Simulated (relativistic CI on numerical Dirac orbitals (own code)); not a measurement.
Calculated levels, Bh⁴⁷⁺

Computed by Dirac-Coulomb-Breit CI, orbitals from a KLI potential per configuration, model QED, unscaled Slater integrals (own radial code, finite nucleus).

CI space (outside the closed core [Kr]): 4d¹⁰4f¹⁴, 4d¹⁰4f¹³5s, 4d¹⁰4f¹²5s², 4d¹⁰4f¹³5p, 4d¹⁰4f¹²5s5p, 4d⁹4f¹⁴5s, 4d¹⁰4f¹³5d, 4d¹⁰4f¹²5p², 4d⁹4f¹³5s², 4d¹⁰4f¹²5s5d, 4d¹⁰4f¹³5f, 4d⁹4f¹³5s5p, 4d¹⁰4f¹²5p5d, 4d⁹4f¹⁴5p, 4d¹⁰4f¹³6s, 4d¹⁰4f¹³5g. Levels of other configurations are missing.

```tsv
No.	Configuration	Term	J	E (eV)	%	Next component (%)
1	4d¹⁰4f¹⁴	¹S	0	0.000	100	
2	4d¹⁰4f¹³5s	³F°	4	348.896	100	
3	4d¹⁰4f¹³5s	¹F°	3	350.075	53	47 ³F°
4	4d¹⁰4f¹³5s	³F°	2	377.939	100	
5	4d¹⁰4f¹³5s	³F°	3	378.912	53	47 ¹F°
6	4d¹⁰4f¹³5p	³D	3	451.421	56	29 ³F
7	4d¹⁰4f¹³5p	³G	4	452.326	42	33 ¹G
8	4d¹⁰4f¹³5p	³G	3	480.669	74	18 ¹F
9	4d¹⁰4f¹³5p	³F	2	482.353	43	33 ¹D
10	4d¹⁰4f¹³5p	³G	5	659.700	100	
11	4d¹⁰4f¹³5p	¹D	2	659.812	54	43 ³D
12	4d¹⁰4f¹³5p	¹F	3	661.746	43	39 ³D
13	4d¹⁰4f¹³5p	³F	4	663.894	72	24 ¹G
14	4d¹⁰4f¹³5p	³D	1	686.531	100	
15	4d¹⁰4f¹³5p	³G	4	689.668	54	42 ¹G
16	4d¹⁰4f¹³5p	³F	2	690.896	54	33 ³D
17	4d¹⁰4f¹³5p	³F	3	692.613	49	25 ¹F
18	4d¹⁰4f¹²5s²	³H	6	709.244	92	7 ¹I
19	4d¹⁰4f¹²5s²	³F	4	711.352	60	36 ¹G
20	4d¹⁰4f¹²5s²	¹D	2	719.099	52	28 ³P
21	4d¹⁰4f¹²5s²	³P	0	731.848	58	41 ¹S
22	4d¹⁰4f¹²5s²	³H	5	737.417	100	
23	4d¹⁰4f¹²5s²	¹G	4	740.060	38	36 ³F
24	4d¹⁰4f¹²5s²	³F	3	740.732	100	
25	4d¹⁰4f¹²5s²	³P	2	747.562	57	39 ³F
26	4d¹⁰4f¹²5s²	¹I	6	748.842	92	7 ³H
27	4d¹⁰4f¹²5s²	³P	1	752.206	99	
28	4d¹⁰4f¹²5s²	³H	4	767.844	70	26 ¹G
29	4d¹⁰4f¹²5s²	¹D	2	774.565	44	41 ³F
30	4d¹⁰4f¹²5s²	¹S	0	791.017	58	41 ³P
```

Energies count from the lowest computed level; ° marks odd parity.

The mean weight of the leading LS term, summed over parents, in these 30 levels is 69 %, and that of the leading jj configuration (from the same eigenvectors) 99 %, so jj coupling describes them better and the LS labels are nominal.

At this charge energies of transitions that change n are usually good to better than 1 %, and those within a shell (Δn = 0) to a few per cent.

LS names give the leading component of a level, which can be under half, so a name can repeat, a term be missing and a line seem to break the LS rules.

Run time: the run behind this took 2 s of wall time on one thread (processor not recorded).
